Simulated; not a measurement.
Cost and result for the atomization energy of C$_{3}$H$_{9}$BO (`BCCOC`) (14 atoms, 13 bonds).

Z-matrix (Å, degrees):
```
C
C 1 1.508
B 1 1.550 2 117.2
H 1 1.101 2 110.0 3 -123.1
H 1 1.101 2 110.1 3 124.1
O 2 1.405 1 109.6 3 179.6
H 2 1.102 1 110.3 3 -59.3
H 2 1.102 1 110.3 3 58.4
H 3 1.200 1 122.2 2 -0.9
H 3 1.198 1 119.5 2 179.3
C 6 1.399 2 112.5 1 180.0
H 11 1.099 6 111.6 2 60.6
H 11 1.090 6 107.7 2 180.0
H 11 1.099 6 111.6 2 -60.6
```

Charge 0, multiplicity 1. The structure was optimised at the PBE0-D4/def2-TZVP level. It is one conformer, not always the lowest. Program: an electronic-structure code. All runs use 4 threads of an Intel Xeon on a shared host. Times are those of one run each, without the atoms' runs, and a repeat can differ threefold. Electronic energies, without spin–orbit coupling; frozen cores. CCSD(T)/CBS adds CCSD(T) − MP2 in def2-TZVPP to the MP2 limit, and its time is that of the two runs behind it. T1 = 0.010. HSE06 is the plane-wave form, built on full-range PBE exchange.

CCSD(T)/CBS is a level of theory with its own doubt, some kJ/mol a heavy atom from the limit and from the frozen cores, so smaller differences don't rank the functionals.

```csv
level,functions,atomization (kJ/mol),difference from CCSD(T)/CBS,per bond
B97M-V/def2-TZVPP,281,5308.2,20.9,1.6
revPBE-D4/def2-TZVPP,281,5271.8,-15.5,-1.2
PBE-D4/def2-TZVPP (with forces),281,5392.9,105.6,8.1
CCSD(T)/def2-SVP,115,5074.7,-212.6,-16.4
ωB97X-V/def2-TZVPP,281,5307.6,20.3,1.6
BHLYP-D4/def2-TZVPP,281,5182.2,-105.1,-8.1
PBE0-D4/def2-TZVPP,281,5321.3,34.0,2.6
r2SCANh-D4/def2-TZVPP,281,5290.8,3.5,0.3
HSE06-D4/def2-TZVPP,281,5325.0,37.7,2.9
CCSD(T)/def2-TZVPP,281,5173.4,-113.9,-8.8
CCSD(T)/CBS(def2),–,5287.3,0.0,0.0
r2SCAN-D4/def2-TZVPP (with forces),281,5315.2,27.9,2.1
MP2/def2-QZVPP,555,5301.2,13.9,1.1
```

Problem. Order the runs by time, with rough figures. (Best estimate.)

Solution. The calculation gave: revPBE-D4/def2-TZVPP 1.9 s; PBE0-D4/def2-TZVPP 2.3 s; PBE-D4/def2-TZVPP (with forces) 2.4 s; BHLYP-D4/def2-TZVPP 2.4 s; HSE06-D4/def2-TZVPP 2.7 s; r2SCANh-D4/def2-TZVPP 3.4 s; r2SCAN-D4/def2-TZVPP (with forces) 3.6 s; CCSD(T)/def2-SVP 4.8 s; B97M-V/def2-TZVPP 6.5 s; ωB97X-V/def2-TZVPP 6.5 s; MP2/def2-QZVPP 22 s; CCSD(T)/def2-TZVPP 2 min; CCSD(T)/CBS(def2) 2.4 min.

The D4 term adds +33.5 kJ/mol with B3LYP and +17.7 kJ/mol with PBE0; it sums over pairs of atoms, weighted by their polarisabilities, and B3LYP, whose exchange is more repulsive, gets the larger term. From BLYP to BHLYP (50 % exact exchange), in def2-TZVPP and without D4, the atomization energy moves by −77.9 kJ/mol: exact exchange takes away binding that semilocal exchange gives to molecules. At CCSD(T), def2-SVP lies −212.6 kJ/mol from the extrapolated value and def2-TZVPP −114.0 kJ/mol: correlation converges slowly with the basis, and small sets miss more of it in the bonded molecule than in its fragments.

B3LYP here is the variant with VWN-RPA as its local correlation; programs differ in this.
